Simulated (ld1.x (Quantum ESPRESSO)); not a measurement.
**Er (Z = 68): RRKJ pseudisation with PBE, non-relativistic reference atom.**

ld1.x (Quantum ESPRESSO) 7.5 was run on this input:

```
&input
   title='Er', zed=68., rel=0, dft='PBE', iswitch=3,
   config='[Xe] 4f11 5d1 6s1.5 6p0',
   nld=3, rlderiv=2.70, eminld=-6.0, emaxld=5.0, deld=0.02
 /
 &inputp
   pseudotype=2, tm=.false., lloc=0,
   nlcc=.true., new_core_ps=.true., rcore=1.05,
   file_pseudopw='Er.UPF', file_wfcaegen='ae.wfc', file_wfcncgen='nc.wfc', file_beta='beta', file_chi='chi'
 /
3
5P  2  1   6.00   0.00  1.90  1.90  0.0
5D  3  2   1.00   0.00  2.50  2.50  0.0
5S  1  0   2.00   0.00  1.20  1.20  0.0
 &test
   configts(1)='5s2 5p6 5d1 6s1.5 6p0'
 /
```

Command:

```bash
ld1.x < Er.in > Er.out
```

Resulting log (shortened: banner, matrices, multipoles, cross overlaps and the repeated all-electron block are left out):

```
Program LD1 v.7.5
     --------------------------- All-electron run ----------------------------

     Er

     atomic number is 68.00
     dft =PBE   lsd =0 sic =0 latt =0  beta=0.20 tr2=1.0E-14
     Exchange-correlation= PBE
                           (   1   4   3   4   0   0   0)
     mesh =1267 r(mesh) = 100.03222 a.u. xmin = -7.00 dx = 0.01250
     1 Ry =  13.60569312 eV

     n l     nl                  e(Ry)          e(Ha)          e(eV)
     1 0     1S 1( 2.00)     -3927.6044     -1963.8022    -53437.7802
     2 0     2S 1( 2.00)      -633.8634      -316.9317     -8624.1512
     2 1     2P 1( 6.00)      -605.0313      -302.5156     -8231.8699
     3 0     3S 1( 2.00)      -141.6182       -70.8091     -1926.8134
     3 1     3P 1( 6.00)      -128.5659       -64.2830     -1749.2287
     4 0     4S 1( 2.00)       -27.7607       -13.8803      -377.7033
     4 1     4P 1( 6.00)       -22.5161       -11.2580      -306.3471
     3 2     3D 1(10.00)      -104.2468       -52.1234     -1418.3494
     5 0     5S 1( 2.00)        -3.7306        -1.8653       -50.7578
     5 1     5P 1( 6.00)        -2.3220        -1.1610       -31.5928
     4 2     4D 1(10.00)       -13.0833        -6.5417      -178.0075
     4 3     4F 1(11.00)        -1.2893        -0.6446       -17.5416
     5 2     5D 1( 1.00)        -0.4227        -0.2113        -5.7510
     6 0     6S 1( 1.50)        -0.4710        -0.2355        -6.4076
     6 1     6P 1( 0.00)        -0.2630        -0.1315        -3.5789

     final scf error:  2.6E-15 reached in  30 iterations

     Etot =  -25002.635797 Ry,  -12501.317898 Ha, -340178.189917 eV

     Ekin =   24995.536376 Ry,   12497.768188 Ha,  340081.597370 eV
     Encl =  -59425.849947 Ry,  -29712.924973 Ha, -808529.877950 eV
     Eh   =    9958.270943 Ry,    4979.135471 Ha,  135489.178482 eV
     Exc  =    -530.593168 Ry,    -265.296584 Ha,   -7219.087819 eV

     normalization and overlap integrals

     s(1S/1S) =  1.000000  <r> =   0.0223  <r2> =    0.0007  r(max) =   0.0147
     s(2S/2S) =  1.000000  <r> =   0.0946  <r2> =    0.0105  r(max) =   0.0805
     s(2P/2P) =  1.000000  <r> =   0.0801  <r2> =    0.0078  r(max) =   0.0627
     s(3S/3S) =  1.000000  <r> =   0.2425  <r2> =    0.0670  r(max) =   0.2244
     s(3P/3P) =  1.000000  <r> =   0.2323  <r2> =    0.0624  r(max) =   0.2108
     s(4S/4S) =  1.000000  <r> =   0.5450  <r2> =    0.3349  r(max) =   0.5056
     s(4P/4P) =  1.000000  <r> =   0.5560  <r2> =    0.3513  r(max) =   0.5120
     s(3D/3D) =  1.000000  <r> =   0.2050  <r2> =    0.0492  r(max) =   0.1683
     s(5S/5S) =  1.000000  <r> =   1.3366  <r2> =    2.0104  r(max) =   1.1978
     s(5P/5P) =  1.000000  <r> =   1.5059  <r2> =    2.5788  r(max) =   1.3073
     s(4D/4D) =  1.000000  <r> =   0.5835  <r2> =    0.3947  r(max) =   0.5120
     s(4F/4F) =  1.000000  <r> =   0.7420  <r2> =    0.7152  r(max) =   0.4993
     s(5D/5D) =  1.000000  <r> =   2.5288  <r2> =    7.7993  r(max) =   1.8094
     s(6S/6S) =  1.000000  <r> =   3.8924  <r2> =   17.1032  r(max) =   3.3804
     s(6P/6P) =  1.000000  <r> =   4.9553  <r2> =   27.8688  r(max) =   4.2333

     ------------------------ End of All-electron run ------------------------

     --------------------- Generating NC pseudopotential ---------------------

      Generating local pot.: lloc=0, matching radius rcloc =   1.2000

      Computing core charge for nlcc:

       r > 1.06 : true rho core
      Core charge pseudized with two Bessel functions
      Integrated core pseudo-charge :  22.69

      Wfc   5P  rcut= 1.879  Estimated cut-off energy=       51.13 Ry
      This function has    0 nodes for 0 < r <    1.879

      Wfc   5D  rcut= 2.473  Estimated cut-off energy=       38.02 Ry
      This function has    0 nodes for 0 < r <    2.473

     ------------------- End of pseudopotential generation -------------------

     Computing logarithmic derivative in   2.71628
     Message from routine compute phi:
     negative determinant

      ld=  -0.711858 f2ae -1.491774 faenor  0.619610
     Message from routine compute phi:
     negative determinant

      ld=  -0.211252 f2ae  0.097508 faenor  0.602852
     Computing logarithmic derivative in   2.71628
     Computing the partial wave expansion
       no projector for channel:   0
     R is outside the sphere for l=    1 j= 0.00
     R is outside the sphere for l=    2 j= 0.00

     ---------------------- Testing the pseudopotential ----------------------

     Er

     atomic number is 68.00   valence charge is 11.00
     dft =PBE   lsd =0 sic =0 latt =0  beta=0.20 tr2=1.0E-14
     mesh =1267 r(mesh) = 100.03222 xmin = -7.00 dx = 0.01250

     n l     nl             e AE (Ry)        e PS (Ry)    De AE-PS (Ry)
     1 0     5S   1( 2.00)       -3.73063       -3.73063       -0.00000
     2 1     5P   1( 6.00)       -2.32203       -2.32203        0.00000
     3 2     5D   1( 1.00)       -0.42269       -0.42269        0.00000
     2 0     6S   1( 1.50)       -0.47095       -0.47428        0.00332
     3 1     6P   1( 0.00)       -0.26304       -0.26302       -0.00003

     eps = 7.3E-26  iter =  1

     Etot =  -25002.635797 Ry,  -12501.317898 Ha, -340178.189917 eV
     Etotps =  -134.807050 Ry,     -67.403525 Ha,   -1834.143352 eV

     Ekin =      21.419494 Ry,      10.709747 Ha,     291.427067 eV
     Encl =    -138.894202 Ry,     -69.447101 Ha,   -1889.751884 eV
     Ehrt =      55.009381 Ry,      27.504690 Ha,     748.440754 eV
     Ecxc =     -72.234239 Ry,     -36.117120 Ha,    -982.796894 eV
     (Ecc =     -59.042424 Ry,     -29.521212 Ha,    -803.313109 eV)
     Epseu=      -0.107484 Ry,      -0.053742 Ha,      -1.462395 eV

     ---------------------- End of pseudopotential test ----------------------
```

Note: ghost state, extra bound levels that the all-electron valence spectrum of the same l lacks: p at -847.3 eV. A true bound ghost makes a file unfit for plane-wave use. ld1.x takes every shell without a wave as core, so the model core holds the 6s electrons as well and exchange and correlation see them twice. This cancels in the reference configuration, but the file is broken for other ones, and its errors say nothing about a proper core correction.

Generation and configuration tests took about 2.9 s on one core of a shared server CPU.

Transferability test of the new file with ld1.x, input:

```
&input
   title='Er', zed=68., rel=0, dft='PBE', iswitch=2,
   config='[Xe] 4f11 5d1 6s1.5 6p0'
 /
 &test
   file_pseudo='Er.UPF', nconf=8,
   configts(1)='5s2 5p6 5d1 6s1.5 6p0',
   configts(2)='5s2 5p6 5d1 6s2 6p0',
   configts(3)='5s2 5p6 5d1 6s1 6p0',
   configts(4)='5s2 5p6 5d1 6s0 6p0',
   configts(5)='5s2 5p5 5d1 6s2 6p0',
   configts(6)='5s2 5p6 5d1 6s1 6p1',
   configts(7)='5s2 5p6 5d2 6s0 6p0',
   configts(8)='5s2 5p6 5d2 6s1 6p0'
 /
```

```bash
ld1.x < Er.test.in > Er.test.out
```

Pseudopotential blocks of its output, shortened (energy terms left out):

```
     ---------------------- Testing the pseudopotential ----------------------

     n l     nl             e AE (Ry)        e PS (Ry)    De AE-PS (Ry)
     1 0     5S   1( 2.00)       -3.73063       -3.73063       -0.00000
     2 1     5P   1( 6.00)       -2.32203       -2.32203        0.00000
     3 2     5D   1( 1.00)       -0.42269       -0.42269        0.00000
     2 0     6S   1( 1.50)       -0.47095       -0.47428        0.00332
     3 1     6P   1( 0.00)       -0.26304       -0.26302       -0.00003

     eps = 5.7E-15  iter = 18

     Etot =  -25002.635802 Ry,  -12501.317901 Ha, -340178.189985 eV
     Etotps =  -134.807051 Ry,     -67.403526 Ha,   -1834.143370 eV

     ---------------------- End of pseudopotential test ----------------------

          ---------------------- Testing the pseudopotential ----------------------

     n l     nl             e AE (Ry)        e PS (Ry)    De AE-PS (Ry)
     1 0     5S   1( 2.00)       -3.51058       -3.50532       -0.00527  !
     2 1     5P   1( 6.00)       -2.10203       -2.09705       -0.00497
     3 2     5D   1( 1.00)       -0.21521       -0.20976       -0.00544  !
     2 0     6S   1( 2.00)       -0.29096       -0.28580       -0.00515  !
     3 1     6P   1( 0.00)       -0.10691       -0.09908       -0.00783  !

     eps = 6.1E-15  iter = 14

     Etot =  -25002.825755 Ry,  -12501.412878 Ha, -340180.774433 eV
     Etotps =  -134.996424 Ry,     -67.498212 Ha,   -1836.719912 eV
     dEtot_ae =      -0.189953 Ry
     dEtot_ps =      -0.189372 Ry,   Delta E=      -0.000581 Ry

     ---------------------- End of pseudopotential test ----------------------

          ---------------------- Testing the pseudopotential ----------------------

     n l     nl             e AE (Ry)        e PS (Ry)    De AE-PS (Ry)
     1 0     5S   1( 2.00)       -3.97308       -3.97927        0.00619  !
     2 1     5P   1( 6.00)       -2.56398       -2.56984        0.00585  !
     3 2     5D   1( 1.00)       -0.64873       -0.65531        0.00657  !
     2 0     6S   1( 1.00)       -0.66203       -0.67661        0.01457  !
     3 1     6P   1( 0.00)       -0.43124       -0.44276        0.01152  !

     eps = 1.5E-15  iter = 18

     Etot =  -25002.352969 Ry,  -12501.176484 Ha, -340174.341846 eV
     Etotps =  -134.519842 Ry,     -67.259921 Ha,   -1830.235696 eV
     dEtot_ae =       0.282833 Ry
     dEtot_ps =       0.287209 Ry,   Delta E=      -0.004376 Ry

     ---------------------- End of pseudopotential test ----------------------

          ---------------------- Testing the pseudopotential ----------------------

     n l     nl             e AE (Ry)        e PS (Ry)    De AE-PS (Ry)
     1 0     5S   1( 2.00)       -4.51709       -4.53458        0.01749  !
     2 1     5P   1( 6.00)       -3.10494       -3.12174        0.01680  !
     3 2     5D   1( 1.00)       -1.14980       -1.16872        0.01892  !
     2 0     6S   1( 0.00)       -1.07567       -1.11264        0.03697  !
     3 1     6P   1( 0.00)       -0.79639       -0.83624        0.03986  !

     eps = 8.1E-16  iter = 14

     Etot =  -25001.487680 Ry,  -12500.743840 Ha, -340162.568987 eV
     Etotps =  -133.628271 Ry,     -66.814136 Ha,   -1818.105248 eV
     dEtot_ae =       1.148122 Ry
     dEtot_ps =       1.178780 Ry,   Delta E=      -0.030658 Ry

     ---------------------- End of pseudopotential test ----------------------

          ---------------------- Testing the pseudopotential ----------------------

     n l     nl             e AE (Ry)        e PS (Ry)    De AE-PS (Ry)
     1 0     5S   1( 2.00)       -4.34175       -4.36321        0.02146  !
     2 1     5P   1( 5.00)       -2.90328       -2.92021        0.01693  !
     3 2     5D   1( 1.00)       -0.87376       -0.87715        0.00339
     2 0     6S   1( 2.00)       -0.76985       -0.77440        0.00455
     3 1     6P   1( 0.00)       -0.50433       -0.50353       -0.00080

     eps = 3.0E-15  iter = 10

     Etot =  -25000.335163 Ry,  -12500.167582 Ha, -340146.888204 eV
     Etotps =  -132.499968 Ry,     -66.249984 Ha,   -1802.753901 eV
     dEtot_ae =       2.300638 Ry
     dEtot_ps =       2.307083 Ry,   Delta E=      -0.006445 Ry

     ---------------------- End of pseudopotential test ----------------------

          ---------------------- Testing the pseudopotential ----------------------

     n l     nl             e AE (Ry)        e PS (Ry)    De AE-PS (Ry)
     1 0     5S   1( 2.00)       -3.59553       -3.59210       -0.00342
     2 1     5P   1( 6.00)       -2.18618       -2.18282       -0.00336
     3 2     5D   1( 1.00)       -0.28328       -0.27983       -0.00344
     2 0     6S   1( 1.00)       -0.33695       -0.33398       -0.00297
     3 1     6P   1( 1.00)       -0.14489       -0.13603       -0.00886  !

     eps = 3.3E-15  iter = 17

     Etot =  -25002.637640 Ry,  -12501.318820 Ha, -340178.214995 eV
     Etotps =  -134.804038 Ry,     -67.402019 Ha,   -1834.102369 eV
     dEtot_ae =      -0.001838 Ry
     dEtot_ps =       0.003014 Ry,   Delta E=      -0.004852 Ry

     ---------------------- End of pseudopotential test ----------------------

          ---------------------- Testing the pseudopotential ----------------------

     n l     nl             e AE (Ry)        e PS (Ry)    De AE-PS (Ry)
     1 0     5S   1( 2.00)       -3.78887       -3.80062        0.01175  !
     2 1     5P   1( 6.00)       -2.38970       -2.40126        0.01156  !
     3 2     5D   1( 2.00)       -0.52676       -0.54120        0.01444  !
     2 0     6S   1( 0.00)       -0.58967       -0.61414        0.02448  !
     3 1     6P   1( 0.00)       -0.37742       -0.39988        0.02246  !

     eps = 7.0E-15  iter = 16

     Etot =  -25002.314032 Ry,  -12501.157016 Ha, -340173.812088 eV
     Etotps =  -134.471523 Ry,     -67.235762 Ha,   -1829.578281 eV
     dEtot_ae =       0.321769 Ry
     dEtot_ps =       0.335528 Ry,   Delta E=      -0.013758 Ry

     ---------------------- End of pseudopotential test ----------------------

          ---------------------- Testing the pseudopotential ----------------------

     n l     nl             e AE (Ry)        e PS (Ry)    De AE-PS (Ry)
     1 0     5S   1( 2.00)       -3.37438       -3.37048       -0.00391
     2 1     5P   1( 6.00)       -1.97377       -1.97024       -0.00353
     3 2     5D   1( 2.00)       -0.13587       -0.13322       -0.00265
     2 0     6S   1( 1.00)       -0.25011       -0.24983       -0.00028
     3 1     6P   1( 0.00)       -0.08560       -0.08202       -0.00357

     eps = 2.4E-15  iter = 24

     Etot =  -25002.729252 Ry,  -12501.364626 Ha, -340179.461443 eV
     Etotps =  -134.898502 Ry,     -67.449251 Ha,   -1835.387627 eV
     dEtot_ae =      -0.093450 Ry
     dEtot_ps =      -0.091451 Ry,   Delta E=      -0.001999 Ry

     ---------------------- End of pseudopotential test ----------------------
```
